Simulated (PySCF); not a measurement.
HClFGaO, singlet, at a GFN2-xTB geometry (such geometries of metal compounds can be far from the true shape); PBE0/6-31G, IEF-PCM(water) in PySCF.

Starting point, a job that works:

Input for PySCF:
```python
from pyscf import gto, scf, dft, solvent

mol = gto.Mole()
mol.atom = '''
    Ga    0.041152   -0.206480    0.129117
    F    -1.258485   -1.400735    0.205209
    Cl   -0.164471    1.560601   -0.911953
    O     1.435077   -0.740755    1.024777
    H     1.366041   -1.596693    1.455493
'''
mol.basis = '6-31g'
mol.charge = 0
mol.spin = 0
mol.verbose = 4
mol.build()

mf = dft.RKS(mol)
mf.xc = 'pbe0'
mf = mf.PCM()
mf.with_solvent.method = 'IEF-PCM'
mf.with_solvent.eps = 78.3553
mf.kernel()
```

It converges to -2559.86413 Eh.

Edit:
```diff
 mf = mf.PCM()
-mf.with_solvent.method = 'IEF-PCM'
+mf.with_solvent.method = 'IEFPCM-SMD'
 mf.with_solvent.eps = 78.3553
```

What happens when this is run?

The model's name is misspelt. The program stops before any SCF cycle: `RuntimeError: Unknown implicit solvent model: IEFPCM-SMD`.

Edit:
```diff
 mf.with_solvent.method = 'IEF-PCM'
-mf.with_solvent.eps = 78.3553
+mf.with_solvent.eps = 'water'
 mf.kernel()
```

What does the program do after this edit?

Eps was given the solvent's name. The program stops before any SCF cycle: `TypeError: unsupported operand type(s) for -: 'str' and 'float'`.
